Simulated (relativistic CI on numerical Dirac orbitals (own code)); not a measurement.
Slater and spin-orbit integrals, Rg19+

Method of calculation: Dirac-Coulomb-Breit CI, KLI orbitals optimised for each configuration, model QED (radiative potential, 1s self-energy scaled to tabulated hydrogen-like ionisation energies up to Z = 110 and extrapolated), unscaled Slater integrals (own radial code, finite nucleus).

Slater integrals F^k, G^k are unscaled and averaged over j, outside the closed core [Xe] 4f14 5d10 6p6; ζ comes from projecting the Hamiltonian with its Breit term on Σ l·s of the shell.

- 5f⁶6s²: F^2(5f,5f) = 157230, F^4(5f,5f) = 106480, F^6(5f,5f) = 79904, ζ(5f) = 16228 cm⁻¹; <r>(5f) = 0.6497, <r^2>(5f) = 0.4817 (bohr units).
- 5f⁸: F^2(5f,5f) = 155920, F^4(5f,5f) = 105530, F^6(5f,5f) = 79146, ζ(5f) = 15847 cm⁻¹; <r>(5f) = 0.6554, <r^2>(5f) = 0.4903 (bohr units).
- 5f⁷6s: F^2(5f,5f) = 156570, F^4(5f,5f) = 106010, F^6(5f,5f) = 79526, ζ(5f) = 16037, G^3(5f,6s) = 60837 cm⁻¹; <r>(5f) = 0.6526, <r^2>(5f) = 0.486, <r>(6s) = 0.8615, <r^2>(6s) = 0.823 (bohr units).

Averages of the first 7 configurations, taken without configuration mixing, which lowers the lowest level and can move excited configurations by several eV; other configurations of the list can lie among them:

```json
{"Configuration": "5f⁶6s²", "Parity": "even", "States": "3003", "Average energy above the lowest level (eV)": "30.7"}
{"Configuration": "5f⁸", "Parity": "even", "States": "3003", "Average energy above the lowest level (eV)": "111.6"}
{"Configuration": "5f⁷6s", "Parity": "odd", "States": "6864", "Average energy above the lowest level (eV)": "69.9"}
{"Configuration": "5f⁵6s²7s", "Parity": "odd", "States": "4004", "Average energy above the lowest level (eV)": "226.7"}
{"Configuration": "5f⁴6s²7s²", "Parity": "even", "States": "1001", "Average energy above the lowest level (eV)": "432.6"}
{"Configuration": "5f⁵6s²8s", "Parity": "odd", "States": "4004", "Average energy above the lowest level (eV)": "327.3"}
{"Configuration": "5f⁶7s²", "Parity": "even", "States": "3003", "Average energy above the lowest level (eV)": "501.5"}
```

Cost: the calculation behind this needed 1 s (wall time) on one thread (processor not recorded).
